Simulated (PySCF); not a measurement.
The aim was a calculation of C₃H₉AlO₂ (SMILES C[CH2][Al]([OH])[O]C), singlet, at a GFN2-xTB geometry (such geometries of metal compounds can be far from the true shape) with PBE/6-31G (PySCF).

The PySCF input:
```python
from pyscf import gto, scf, dft

mol = gto.M(
    atom='''
Al   -0.17240609    0.24866448    0.16488686
C     1.67741920   -0.40603484   -0.28470632
C     2.80195452    0.46059979    0.27519971
H     1.77158885   -0.47569299   -1.37183224
H     1.78522279   -1.43117265    0.08012125
H     2.74759810    0.51149143    1.36010308
H     2.73528980    1.47603608   -0.10821265
H     3.77688260    0.05486495    0.00050335
O    -0.33890001    1.61370606    1.06761856
H    -0.46184952    2.39540072    1.58491400
O    -1.41156986   -0.67121857   -0.42963353
C    -2.45993606   -1.44461665   -0.92567228
H    -2.29622720   -2.49774606   -0.68123687
H    -3.40965581   -1.12509917   -0.48832943
H    -2.52043742   -1.34031014   -2.01236656
''',
    basis='6-31g',
    verbose=4,
)

mf = dft.RKS(mol)
mf.xc = 'pbe,lyp'
mf.kernel()
```

What the program printed (banner, timings and long lists left out):

```
PySCF version 2.14.0

[INPUT] verbose = 4
[INPUT] num. atoms = 15
[INPUT] num. electrons = 56
[INPUT] charge = 0
[INPUT] spin (= nelec alpha-beta = 2S) = 0
[INPUT] symmetry False subgroup None
[INPUT] Mole.unit = angstrom
[INPUT] Symbol           X                Y                Z      unit          X                Y                Z       unit  Magmom
[...]
nuclear repulsion = 290.176485452539
number of shells = 50
number of NR pGTOs = 192
number of NR cGTOs = 76
basis = 6-31g
ecp = {}

******** <class 'pyscf.dft.rks.RKS'> ********
method = RKS
initial guess = minao
damping factor = 0
level_shift factor = 0
DIIS = <class 'pyscf.scf.diis.CDIIS'>
diis_start_cycle = 1
diis_space = 8
diis_damp = 0
SCF conv_tol = 1e-09
SCF conv_tol_grad = None
SCF max_cycles = 50
direct_scf = True
direct_scf_tol = 1e-13
XC library pyscf.dft.libxc version 7.1.2
    S. Lehtola, C. Steigemann, M. J. T. Oliveira, and M. A. L. Marques,  SoftwareX 7, 1–5 (2018)
XC functionals = pbe,lyp
    J. P. Perdew, K. Burke, and M. Ernzerhof,  Phys. Rev. Lett. 77, 3865 (1996)
    J. P. Perdew, K. Burke, and M. Ernzerhof,  Phys. Rev. Lett. 78, 1396 (1997)
    C. Lee, W. Yang, and R. G. Parr,  Phys. Rev. B 37, 785 (1988)
    B. Miehlich, A. Savin, H. Stoll, and H. Preuss,  Chem. Phys. Lett. 157, 200 (1989)
radial grids:
    Treutler-Ahlrichs [JCP 102, 346 (1995); DOI:10.1063/1.469408] (M4) radial grids

becke partition: Becke, JCP 88, 2547 (1988); DOI:10.1063/1.454033
pruning grids: <function nwchem_prune>
grids dens level: 3
symmetrized grids: False
atomic radii adjust function: <function treutler_atomic_radii_adjust>
small_rho_cutoff = 0
Set gradient conv threshold to 3.16228e-05
Initial guess from minao.
tot grids = 177976
init E= -512.467932417542
[...]
cycle= 1 E= -511.812822070937  delta_E= 0.655  |g|= 1.35  |ddm|= 3.41
[...]
cycle= 2 E= -510.163608300587  delta_E= 1.65  |g|= 2.97  |ddm|= 4.05
[...]
cycle= 3 E= -512.158987063021  delta_E=   -2  |g|= 0.354  |ddm|= 3.29
[...]
cycle= 4 E= -512.179067235104  delta_E= -0.0201  |g|= 0.225  |ddm|= 0.618
[...]
cycle= 5 E= -512.191906250489  delta_E= -0.0128  |g|= 0.0476  |ddm|= 0.226
[...]
cycle= 6 E= -512.192361382575  delta_E= -0.000455  |g|= 0.0194  |ddm|= 0.0521
[...]
cycle= 7 E= -512.192430822655  delta_E= -6.94e-05  |g|= 0.00591  |ddm|= 0.0182
[...]
cycle= 8 E= -512.192439532818  delta_E= -8.71e-06  |g|= 0.000681  |ddm|= 0.00598
[...]
cycle= 9 E= -512.192439667499  delta_E= -1.35e-07  |g|= 0.000125  |ddm|= 0.00118
[...]
cycle= 10 E= -512.19243967224  delta_E= -4.74e-09  |g|= 6.07e-05  |ddm|= 0.000292
[...]
cycle= 11 E= -512.19243967315  delta_E= -9.1e-10  |g|= 2.24e-05  |ddm|= 7.46e-05
[...]
Extra cycle  E= -512.192439673032  delta_E= 1.18e-10  |g|= 3.22e-05  |ddm|= 5.55e-05
converged SCF energy = -512.192439673032
```

**Question.** What went wrong, and how is it mended?

**Answer.** The correlation part of another functional was typed. The run ends without an error, but with the wrong result: -512.19244 Eh against -512.11982 Eh for the correct input (-45.57 kcal/mol). Signs: functional in use pbe,lyp in place of pbe. Mend: 'pbe'.
```diff
 mf = dft.RKS(mol)
-mf.xc = 'pbe,lyp'
+mf.xc = 'pbe'
 mf.kernel()
```
